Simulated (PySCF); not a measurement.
PySCF input:

```python
from pyscf import gto, scf, dft

mol = gto.M(
    atom='''
    Cs   -0.00000000   -0.00000000   -1.29303616
    Br    0.00000000    0.00000000    2.03191397
    ''',
    basis='def2-tzvpd',
    ecp='def2-tzvp',
    charge=-1,
    spin=1,
    symmetry='C2v',
    verbose=4,
)

mf = dft.UKS(mol, xc='pw6b95').density_fit(auxbasis='def2-universal-jkfit')
mf.grids.level = 3
mf.conv_tol = 1e-9
mf.max_cycle = 100
mf.max_memory = 1500
mf.kernel()
if not mf.converged:
    mf = mf.newton()
    mf.kernel(mf.make_rdm1())
mf.analyze()
```

Question: What final total energy does it print?

Answer: -2595.53753 Eh (PW6B95/def2-TZVPD).
